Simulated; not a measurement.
Removal energies from the neptunium ion Np2+, [Rn] 5f5, by Delta-SCF beside the eigenvalue of the level emptied. Method: scalar-relativistic Kohn-Sham, r2SCAN, spin-polarised, spherical densities, finite nucleus; meta-GGA in the generalised Kohn-Sham scheme; Fermi nuclear charge, rms radius of each element as measured or else 0.836 A^(1/3) + 0.57 fm; computed with a radial shooting solver on a logarithmic mesh with Libxc functionals. Open shells are filled with parallel spins first.

5f: final configuration [Rn] 5f4; Delta-SCF (eV) 21.415; -eigenvalue (eV) 15.128
6p: final configuration [Hg] 5f5 6p5; Delta-SCF (eV) 39.136; -eigenvalue (eV) 34.040
6s: final configuration [Xe] 4f14 5d10 5f5 6s1 6p6; Delta-SCF (eV) 64.714; -eigenvalue (eV) 59.129
5d: final configuration [Xe] 4f14 5d9 5f5 6s2 6p6; Delta-SCF (eV) 120.60; -eigenvalue (eV) 113.14

Cost: 5 timed runs behind this took 0.31 to 0.34 s of wall time each (median 0.31 s), on one thread (processor not recorded).
